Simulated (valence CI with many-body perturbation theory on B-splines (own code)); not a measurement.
# Sensitivity of CI+MBPT for Rg106+

Computed by relativistic CI+MBPT: three valence electrons over a frozen Dirac-Fock core [He], radial functions for each j: 6 s, 6 p, 5 d, 3 f, 1 g, with the one-electron correlation potential Σ1, the two-electron term Σ2, the three-electron term Σ3, Breit, model QED; selected CI, second order for the rest (own B-spline code, finite nucleus).

The last digits are not significant, and no measured levels were compared; by estimate large intervals hold to a few tenths of a per cent, small ones and those within an open d or f shell to about a per cent. The start configuration was taken from a lighter ion of the sequence.

The reference run has the lowest level (2s^2 2p1/2) J=1/2 and an ionisation energy of 51966.4 eV. Its largest variational space holds 3109 state functions.

Levels are named by their leading jj configuration (3d3/2^4 stands for four electrons in 3d with j = 3/2), which in mixed levels can hold well under half, so a name can repeat and another be missing. Letters in brackets count levels of one name in rising energy.

Changed runs:
A. scale of Σ1 1 → 0; scale of Σ2 1 → 0; three-electron term on → off
B. averaging of valence orbitals over low configurations on → off; hole-hole ladder in Σ2 on → off
C. QED terms on → off
D. correlating orbitals by l 3 3 3 2 1 → 0 0 0 0 0 (bad on purpose)

Excitation energies of the reference run in eV, and shifts in cm⁻¹:

| Level | Reference | A | B | C | D |
| --- | --- | --- | --- | --- | --- |
| (2s 2p1/2^2) J=1/2 | 510 | +14086 | -286 | +633536 | +5573 |
| (2s^2 2p3/2) J=3/2 | 10879 | -6129 | -88 | +53022 | -16622 |
| (2s 2p1/2 2p3/2) J=3/2 [a] | 11203 | +3150 | -492 | +676027 | -19932 |
| (2s 2p1/2 2p3/2) J=5/2 | 11238 | +4226 | -531 | +675220 | -19879 |
| (2s 2p1/2 2p3/2) J=3/2 [b] | 11388 | +6168 | -533 | +676557 | -13332 |
| (2s 2p1/2 2p3/2) J=1/2 | 11395 | +6886 | -485 | +676466 | -14802 |
| (2p1/2^2 2p3/2) J=3/2 | 11900 | +19612 | -219 | +1297705 | -7132 |
| (2s 2p3/2^2) J=5/2 | 22116 | -4429 | -566 | +718516 | -30099 |
| (2s 2p3/2^2) J=1/2 | 22319 | -3593 | -417 | +719734 | -22644 |
| (2s 2p3/2^2) J=3/2 | 22322 | -1839 | -574 | +719855 | -22902 |
| (2p1/2 2p3/2^2) J=3/2 | 22676 | +8043 | -463 | +1357277 | -26864 |
| (2p1/2 2p3/2^2) J=5/2 | 22687 | +7671 | -530 | +1357054 | -24264 |
| Ionisation energy (eV) | 51966.4 | -0.9 | -0.0056 | +25.8 | -3.8 |

Run times: 5 timed runs behind this took 2.1 to 6.6 s of wall time each (median 5.8 s), on one thread of Arm Neoverse N1. The hosts were shared with other jobs, which can slow a run.
